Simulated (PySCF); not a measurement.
Several compounds and their computed core spectra got separated.

Computed, not measured: delta-SCF UKS SCAN, pcX-2 on the ionised atom, pcseg-1 elsewhere, spin-free X2C in PySCF 2.14.0. Geometries: PBE0-D3(BJ)/def2-SVP; isolated species, one conformer each.

Line lists (1s up to Mg, 2p3/2 beyond, nothing for As; areas count atoms within a level, one atom standing for each set equivalent by bonding):
1. C 1s: 290.23 (area 1), 290.72 (area 1) eV; Si 2p3/2: 106.30 (area 1), 106.58 (area 1) eV
2. C 1s: 292.60 (area 1), 294.73 (area 1) eV; O 1s: 539.26 eV; F 1s: 692.59 eV
3. C 1s: 290.11 (area 2), 290.12 (area 1), 290.17 (area 1), 290.22 (area 2), 291.39 (area 1) eV; N 1s: 404.80 eV

Structures:
A. `c1ccccc1CN` (C7H9N)
B. `O(CF)C` (C2H5FO)
C. `CC[SiH2][AsH][SiH3]` (C2H11AsSi2)

Match each list to its structure.

- 1 = C: no other candidate has this set of levels. C 1s: 290.23 sp3 carbon bound to silicon, 290.72 methyl carbon; Si 2p3/2: 106.30 SiH2 silicon, 106.58 SiH3 silicon.
- 2 = B: no other candidate has this set of levels. C 1s: 292.60 methoxy carbon, 294.73 sp3 C–F carbon; O 1s: 539.26 ether oxygen; F 1s: 692.59 alkyl fluorine.
- 3 = A: no other candidate has this set of levels. C 1s: 290.11 aromatic CH carbon (×2), 290.12 aromatic CH carbon, 290.17 substituted aromatic carbon, 290.22 aromatic CH carbon (×2), 291.39 sp3 carbon bound to nitrogen; N 1s: 404.80 primary amine nitrogen.

The 2p values add to the ΔSCF energy of one spin-free hole a correction within the shell (spin–orbit coupling, ligand field). 1 of these hole states is spin-contaminated (⟨S²⟩ 0.86, against 0.75; counted from 0.85) and less certain.

Cost: 3 timed runs behind this (inputs of 9 to 17 atoms) needed 19 s to 2.1 min of wall time each, on one thread (processor not recorded).
